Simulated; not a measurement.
Results of a calculation; reference values are marked as such.
N+, 6 electrons, occupied as [He] 2s2 2p2 (the NIST ground configuration). Level of theory: Dirac Kohn-Sham, PBE, spin-unpolarised, spherical densities, finite nucleus; open shells are shared between the two j in proportion to 2j + 1; Fermi nuclear charge, rms radius 2.5582 fm (a radial shooting solver on a logarithmic mesh with Libxc functionals).

X-ray form factor f0, the Fourier transform of the density (f0(0) = 6):

| sin(theta)/lambda (1/angstrom) | f0 (electrons) |
|---|---|
| 0.05 | 5.856 |
| 0.1 | 5.460 |
| 0.15 | 4.902 |
| 0.2 | 4.283 |
| 0.25 | 3.687 |
| 0.3 | 3.165 |
| 0.4 | 2.399 |
| 0.5 | 1.951 |
| 0.6 | 1.700 |
| 0.8 | 1.443 |
| 1 | 1.265 |
| 1.25 | 1.048 |
| 1.5 | 0.845 |
| 2 | 0.527 |

Cost: the calculation behind this took 0.07 s (wall time) on one thread (processor not recorded).
